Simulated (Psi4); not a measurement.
C₂H₆N, doublet, geometry from GFN2-xTB.

The Psi4 input:
```
memory 2 GB

molecule mol {
0 2
  C     1.231296   -0.256698   -0.096553
  C    -0.057991    0.173937    0.499408
  N    -1.201007    0.149662   -0.310170
  H     1.647232    0.488635   -0.788645
  H     1.968133   -0.422047    0.687336
  H     1.103384   -1.183652   -0.657212
  H    -0.055250    0.947582    1.249310
  H    -2.066681    0.263625    0.198966
  H    -1.229596   -0.645216   -0.935699
}

set basis def2-sv(p)
set reference uhf
set cc_type df
set mp2_type df
set scf_type df

energy('ccsd')
print_variables()
```

Problem. Estimate the nuclear repulsion energy that CCSD/def2-SV(P) run with Psi4 returns for this input.

Solution. 76.5136 Eh

Problem. Estimate the total energy that CCSD/def2-SV(P) returns for this input.

Solution. -133.9528 Eh

Problem. Predict the number of basis functions from CCSD/def2-SV(P).

Solution. 54

Problem. Give the MP2 correlation energy at the level CCSD/def2-SV(P).

Solution. -0.4019 Eh

These values belong to the state on which the SCF converged, which isn't shown to be the lowest.

Problem. Roughly what does it cost on one core?

Solution. around 10 core-seconds (rough).
